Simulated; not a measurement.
The nuclear charge of neutral protactinium is varied continuously with 91 electrons held in [Rn] 5f2 6d1 7s2. Method: scalar-relativistic Kohn-Sham, PBEsol, spin-unpolarised, spherical densities, finite nucleus; Fermi nuclear charge, rms radius 5.6995 fm; computed with a radial shooting solver on a logarithmic mesh with Libxc functionals. By the Hellmann-Feynman theorem dE/dZ = E(electron-nucleus)/Z, the electronic potential at the nucleus (averaged over a nucleus of fixed radius). The scalar-relativistic energy here is not variational (the density holds large components alone), so the two differ by a part that grows with Z.

| Z | E (hartree) | E(electron-nucleus)/Z (hartree) | HOMO | e(HOMO) (eV) | <r> HOMO (bohr) |
|---|---|---|---|---|---|
| 90.75 | -26993.3820 | -751.008 | 5f | -0.091 | 1.733 |
| 91 | -27183.9099 | -754.470 | 5f | -2.385 | 1.614 |
| 91.25 | -27375.3299 | -757.934 | 6d | -4.038 | 3.124 |
| 91.5 | -27567.6434 | -761.403 | 6d | -5.842 | 2.965 |
| 91.75 | -27760.8522 | -764.880 | 6d | -7.783 | 2.835 |
| 92 | -27954.9585 | -768.364 | 6d | -9.848 | 2.724 |

The central difference of E at Z = 91 is -763.896 hartree, to compare with the third column; the second derivative is -14.3 hartree.

Timing: 6 timed runs behind this took 0.19 to 0.28 s of wall time each (median 0.21 s), on one thread (processor not recorded).
